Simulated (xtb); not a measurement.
xtb input (GFN2-xTB):

```bash
xtb mol.xyz --gfn 2 --ohess tight --chrg 0 --uhf 0
```
mol.xyz:
```
3

Pb     0.14316645     0.00383989     0.98749559
F      0.99359543     1.39825752    -0.36035629
Cl    -1.11339566    -1.45589957    -0.57170042
```

End of the output:

```
optimized geometry written to: xtbopt.xyz

           -------------------------------------------------
          | TOTAL ENERGY              -11.655152867810 Eh   |
          | TOTAL ENTHALPY            -11.648172742712 Eh   |
          | TOTAL FREE ENERGY         -11.684023003346 Eh   |
          | GRADIENT NORM               0.000028323245 Eh/α |
          | HOMO-LUMO GAP               2.830698748182 eV   |
           -------------------------------------------------

------------------------------------------------------------------------
------------------------------------------------------------------------
 total:
 SCF:
 ANC optimizer:
 analytical hessian:
```
